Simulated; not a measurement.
Total energies of MoO(NMe2)3 (C6H18MoN3O) from the program at PBE-D4/def2-TZVP, gas phase (1 Eh = 27.2114 eV = 2625.5 kJ/mol). The reference geometry is relaxed at r2SCAN-D4/def2-SVP.

| atom | x (Å) | y (Å) | z (Å) |
| --- | --- | --- | --- |
| Mo1 | -0.404 | -0.739 | -0.109 |
| O2 | -0.989 | -2.332 | -0.320 |
| N3 | -0.996 | 0.108 | 1.556 |
| C4 | -0.291 | 1.178 | 2.228 |
| C5 | -2.260 | -0.223 | 2.183 |
| H6 | -0.877 | 2.120 | 2.224 |
| H7 | 0.674 | 1.377 | 1.737 |
| H8 | -0.088 | 0.924 | 3.289 |
| H9 | -2.754 | -1.051 | 1.652 |
| H10 | -2.113 | -0.539 | 3.236 |
| H11 | -2.953 | 0.643 | 2.193 |
| N12 | -0.715 | 0.423 | -1.656 |
| C13 | 0.085 | 1.581 | -1.995 |
| C14 | -1.859 | 0.247 | -2.528 |
| H15 | 0.466 | 1.517 | -3.035 |
| H16 | 0.951 | 1.666 | -1.321 |
| H17 | -0.502 | 2.519 | -1.920 |
| H18 | -2.429 | -0.652 | -2.248 |
| H19 | -2.546 | 1.117 | -2.485 |
| H20 | -1.542 | 0.130 | -3.584 |
| N21 | 1.545 | -0.778 | 0.061 |
| C22 | 2.403 | -0.968 | -1.094 |
| C23 | 2.183 | -1.216 | 1.289 |
| H24 | 3.340 | -0.386 | -0.988 |
| H25 | 1.897 | -0.636 | -2.013 |
| H26 | 2.689 | -2.032 | -1.229 |
| H27 | 1.515 | -1.063 | 2.150 |
| H28 | 2.456 | -2.291 | 1.256 |
| H29 | 3.116 | -0.645 | 1.473 |

| state | geometry | energy (Eh) |
| --- | --- | --- |
| charge 0 doublet | reference | -546.88760 |
| charge 1 singlet | reference | -546.66759 |
| charge 1 singlet | relaxed at r2SCAN-D4/def2-SVP | -546.68724 |
| charge -1 singlet | reference | -546.88691 |
| charge -1 singlet | relaxed at r2SCAN-D4/def2-SVP | -546.89921 |
| free Mo atom (septet) | – | -68.12409 |
| free O atom (triplet) | – | -75.00967 |
| free N atom (quartet) | – | -54.53214 |
| free C atom (triplet) | – | -37.79597 |
| free H atom (doublet) | – | -0.49962 |

In the def2 sets Mo takes a core potential; there is no spin–orbit coupling. Single mean-field runs in def2-TZVP are fitted with def2-universal-jkfit.

Work out the vertical ionisation energy to the singlet.

E(charge 1 singlet) − E(charge 0 doublet) = -546.66759 − (-546.88760) = 0.22001 Eh = 5.99 eV. For comparison, −ε of the highest occupied level of the spin that leaves is 3.44 eV at this level, 2.55 eV less.

Work out the vertical electron affinity, to the singlet.

E(charge 0 doublet) − E(charge -1 singlet) = -546.88760 − (-546.88691) = -0.00069 Eh = -0.02 eV; so near zero that its sign isn't settled. The basis lacks diffuse functions, which makes affinities too small.

Give the fundamental gap IE − EA, the Mulliken electronegativity (IE + EA)/2 and the hardness (IE − EA)/2.

From the values in Eh: IE − EA = 0.22001 − (-0.00069) = 0.22070 Eh = 6.01 eV; (IE + EA)/2 = 2.98 eV; (IE − EA)/2 = 3.00 eV.

How much does the charge 1 singlet relax, and what is the adiabatic ionisation energy?

Relaxation: -546.66759 − (-546.68724) = 0.01965 Eh = 0.53 eV. Adiabatic ionisation energy: 0.20036 Eh = 5.45 eV, without zero-point energy. 

How much does the charge -1 singlet relax, and what is the adiabatic electron affinity?

Relaxation: -546.88691 − (-546.89921) = 0.01230 Eh = 0.33 eV. Adiabatic electron affinity: 0.01161 Eh = 0.32 eV, without zero-point energy. 

What is the binding energy per atom against free atoms?

Atoms: 1 × (-68.12409) + 1 × (-75.00967) + 3 × (-54.53214) + 6 × (-37.79597) + 18 × (-0.49962) = -542.49916 Eh. Binding: -542.49916 − (-546.88760) = 4.38844 Eh = 119.42 eV, or 4.12 eV for each of 29 atoms (no zero-point energy, no counterpoise term).

At PBE-D4/def2-TZVP the highest occupied level of the charge -1 singlet lies above zero (up to 2.41 eV). Energy differences put its binding near zero (-0.02 eV; vertical, to the charge 0 doublet, at PBE-D4/def2-TZVP), which leaves it undecided. At PBE-D4/def2-TZVP the highest occupied level of the relaxed charge -1 singlet lies above zero (up to 1.88 eV). By energy differences its removal costs 0.32 eV (each at its own geometry, to the charge 0 doublet, at PBE-D4/def2-TZVP), and other spins of that charge weren't run; self-interaction error and the lack of diffuse functions both raise the level.

Run times: 5 timed runs behind this (PBE-D4/def2-TZVP single point; inputs of 29 atoms) took 2.7 to 5.5 s of wall time each (median 3 s), on one NVIDIA H100 GPU, with 2 threads of AMD EPYC 7R13. Launch command: `dft run in.yaml --threads 2 --pin off --events-out ev --progress --plain --max-ram 32768MiB --backend cuda --devices 0, --max-vram 18GiB`. The hosts and some GPUs were shared, and the program was a development build.
